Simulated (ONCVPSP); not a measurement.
# Pseudopotential generation for Hf (Z = 72): ONCV, LDA (Perdew-Wang 92), fully relativistic.

The input file (ONCVPSP 4.0.1):

```
# ATOM AND REFERENCE CONFIGURATION
# atsym  z   nc   nv     iexc    psfile
  Hf 72.00   11    3  -001012      upf
#
#   n    l    f
    1    0    2.00
    2    0    2.00
    2    1    6.00
    3    0    2.00
    3    1    6.00
    3    2   10.00
    4    0    2.00
    4    1    6.00
    4    2   10.00
    5    0    2.00
    5    1    6.00
    4    3   14.00
    5    2    2.00
    6    0    2.00
#
# PSEUDOPOTENTIAL AND OPTIMIZATION
# lmax
    3
#
#   l,   rc,      ep,       ncon, nbas, qcut
    0    2.70    0.00    5    9    2.60
    1    2.35    0.06    4    7    3.50
    2    2.35    0.00    3    8    5.20
    3    0.55    0.00    4    8   20.00
#
# LOCAL POTENTIAL
# lloc, lpopt,  rc(5),   dvloc0
    4    4    0.50    0.00
#
# VANDERBILT-KLEINMAN-BYLANDER PROJECTORs
# l, nproj, debl
    0    2    3.90
    1    2    1.70
    2    2    0.30
    3    2    1.50
#
# MODEL CORE CHARGE
# icmod, fcfact, rcfact
    3    3.50    1.75
#
# LOG DERIVATIVE ANALYSIS
# epsh1, epsh2, depsh
   -2.00    5.00    0.02
#
# OUTPUT GRID
# rlmax, drl
    6.00    0.01
#
# TEST CONFIGURATIONS
# ncnf
    4
# nvcnf
#   n    l    f
    3
    4    3   14.00
    5    2    2.00
    6    0    1.00
#
    3
    4    3   14.00
    5    2    2.00
    6    0    0.00
#
    3
    4    3   14.00
    5    2    1.00
    6    0    0.00
#
    3
    4    3   14.00
    5    2    2.00
    6    0    1.50
#
```

Command:

```bash
oncvpspr.x < Hf.dat > Hf.out
```

Output (shortened: citation, most of the input echo, consistency checks and plot data are left out):

```
ONCVPSP  (Optimized Norm-Conservinng Vanderbilt PSeudopotential)
relativistic version 4.0.1

#   n    l    f        energy (Ha)
    1    0    2.00    -2.3940403D+03
    2    0    2.00    -4.0920662D+02
    2    1    6.00    -3.4717809D+02    -3.9093280D+02
    3    0    2.00    -9.3213325D+01
    3    1    6.00    -7.5724381D+01    -8.5098405D+01
    3    2   10.00    -5.9901586D+01    -6.1947691D+01
    4    0    2.00    -1.8753756D+01
    4    1    6.00    -1.3277082D+01    -1.5430706D+01
    4    2   10.00    -7.4128068D+00    -7.8071965D+00
    5    0    2.00    -2.4629819D+00
    5    1    6.00    -1.2311473D+00    -1.5194131D+00
    4    3   14.00    -5.9563865D-01    -6.5985873D-01
    5    2    2.00    -9.9129529D-02    -1.1587225D-01
    6    0    2.00    -1.9338672D-01

Reference configufation results
  iterations    32
  all-electron total energy (Ha)   -1.50886383D+04

Begin loop to  construct optimized pseudo wave functions
and semi-local pseudopoentials for all angular momenta

   Wellstate for l =  0  n =  9 kap= -1
     eigenvalue =   3.7066
     asymptotic potential =   4.2066
     half-point radius =  4.4782

Calculating optimized projector #   1

 for l=   0

    Fraction of norm inside rc  0.297773
    Optimizing pswf for qcut=   2.60 a_B^-1,  ecut=   3.38 Ha
    Residual kinetic energy error=  2.49D-04 Ha
 ERROR pspot:  first pseudo wave function has node,          program will stop
 ERROR pspot: try changing psp parameters for this l
```

The run stopped because the optimised pseudo-wave of the first projector has a node, so the radial equation cannot be inverted for a potential.

The run took about 0.48 s on one core of a shared server CPU.
